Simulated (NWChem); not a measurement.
```csv
,SMILES,formula,geometry optimised at
A,C[Si@@H]1N=CO1,C2H5NOSi,B3LYP/6-31G* (spherical d)
B,S1CO[C@H]1C,C3H6OS,PBE0/def2-SVP
C,CCSC=O,C3H6OS,PBE0/def2-SVP
D,N1=C(C)O[SiH2]1,C2H5NOSi,B3LYP/6-31G* (spherical d)
```

Q: Rank by dipole moment, lowest first, as NWChem gives it at CAM-B3LYP/def2-TZVP. Flexible species stand in one conformer each, which need not be the lowest.

A: B (0.33 D), D (0.88 D), C (1.65 D), A (1.91 D)
